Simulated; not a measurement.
`C[O][In]([OH])[O]C(C)C` and `C[O][In]([OH])[O][SiH3]` differ in one atom or group.

PBE0-D4/def2-TZVP geometries, multiplicity 1. Each molecule was computed in one conformer, which needn't be the lowest.

Elements past krypton have def2 core potentials.

| property | `C[O][In]([OH])[O]C(C)C` |
| --- | --- |
| HOMO–LUMO gap (PBE0/def2-TZVPP) / eV | 5.92 |
| HOMO energy (ωB97M-V/def2-TZVPP) / eV | -10.01 |
| LUMO energy (B3LYP/def2-TZVPP) / eV | -2.00 |
| HOMO energy (B3LYP/def2-TZVPP) / eV | -7.35 |
| size of the dipole moment (PBE/def2-TZVPP) / D | 0.45 |
| HOMO–LUMO gap (ωB97M-V/def2-TZVPP) / eV | 10.19 |

Problem. Give the same properties after the change, and the shifts. (An estimate is asked.)

Solution. The calculation gave: 
```json
{"property": "HOMO–LUMO gap (PBE0/def2-TZVPP) / eV", "`C[O][In]([OH])[O][SiH3]`": "5.88", "shift": "-0.04"}
{"property": "HOMO energy (ωB97M-V/def2-TZVPP) / eV", "`C[O][In]([OH])[O][SiH3]`": "-10.42", "shift": "-0.41"}
{"property": "LUMO energy (B3LYP/def2-TZVPP) / eV", "`C[O][In]([OH])[O][SiH3]`": "-2.48", "shift": "-0.48"}
{"property": "HOMO energy (B3LYP/def2-TZVPP) / eV", "`C[O][In]([OH])[O][SiH3]`": "-7.79", "shift": "-0.44"}
{"property": "size of the dipole moment (PBE/def2-TZVPP) / D", "`C[O][In]([OH])[O][SiH3]`": "0.33", "shift": "-0.12"}
{"property": "HOMO–LUMO gap (ωB97M-V/def2-TZVPP) / eV", "`C[O][In]([OH])[O][SiH3]`": "10.13", "shift": "-0.06"}
```

With PBE0 the HOMO falls by 0.42 eV and the LUMO falls by 0.47 eV, so the gap narrows by about 0.05 eV. PBE moves the HOMO by -0.44 eV and ωB97M-V by -0.41 eV. Dipoles are sizes alone; their direction can turn.

B3LYP here is the variant with VWN-RPA as its local correlation; programs differ in this.

Positive LUMOs are unbound, so they and the gaps depend on the basis.

Wall times of runs on species here (13 to 19 atoms): PBE0-D4/def2-TZVPP single point (2 runs), 12 to 23 s each on 2 to 4 threads, plus one NVIDIA H100 GPU for one of the runs; PBE0-D4/def2-TZVP relaxation (2 runs), 35 to 38 s each on one NVIDIA H100 GPU, with 2 to 4 threads. The processor wasn't recorded. Some GPUs were shared, so the times are rough. The program was a development build.
